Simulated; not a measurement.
BrFHSn (`[F][SnH][Br]`) radical. Total charge 0; spin multiplicity 2. Sn: def2 effective core potential.

Z-matrix (Å, degrees):
```
Sn
F 1 1.924
Br 1 2.483 2 104.4
H 1 1.741 2 103.8 3 -114.2
```

(1) What are the harmonic wavenumbers in cm⁻¹ at PBE0-D4/def2-TZVP (finite differences of forces, unscaled)? (Best estimate.)

(2) Is this a minimum?

(3) Give the ideal-gas thermochemistry at 298.15 K and 1 bar (rigid rotor, harmonic oscillator; point group C1, symmetry number 1).

Results:

(1) The calculation gave: 123, 254, 465, 500, 607, 1742.

(2) Yes, all 6 modes are real.

(3) Zero-point energy 22.1 kJ/mol; H(298) − E = 36.7 kJ/mol; entropy 323.8 J/(mol·K), of which translation 176.0, rotation 114.4, vibration 27.6, electronic 5.8; G(298) − E = -59.8 kJ/mol.

Wall-clock times of runs on this molecule (4 atoms): PBE0-D4/def2-TZVP relaxation, 14 s; PBE0-D4/def2-TZVP vibrational analysis, 48 s. They ran on 4 threads of Intel Xeon Platinum 8259CL. The hosts were shared with other jobs. The program was a development build.
